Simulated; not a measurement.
The gradient vanishes at this geometry of AsH5.

```xyz
6

As     0.0000     0.0000    -0.0635
H      0.0000     0.0000     1.4320
H      1.5520     0.0000    -0.3421
H      0.0000     1.5520    -0.3421
H     -1.5520     0.0000    -0.3421
H      0.0000    -1.5520    -0.3421
```
Charge 0, spin multiplicity 1.

Q: Minimum or saddle, according to r2SCAN/def2-TZVP, restricted?

A: First-order saddle, 293i cm⁻¹. Vibrational wavenumbers (cm⁻¹): 293i, 873, 893, 893, 1170, 1170, 1417, 1688, 1831, 1831, 2039, 2342. The lowest imaginary mode moves mainly H4, H3, H6, H5. Stepping along it and relaxing lowers the energy by 1.62 kcal/mol: the bonds are kept, as the stereoisomer [H][As@TB15]([H])([H])([H])[H], in a shape that is trigonal bipyramidal (that point against this one: As–H 1.53/1.60 against 1.50/1.58 Å; sorted bond angles differing by up to 40°), and the point group is then D3h (minimum).
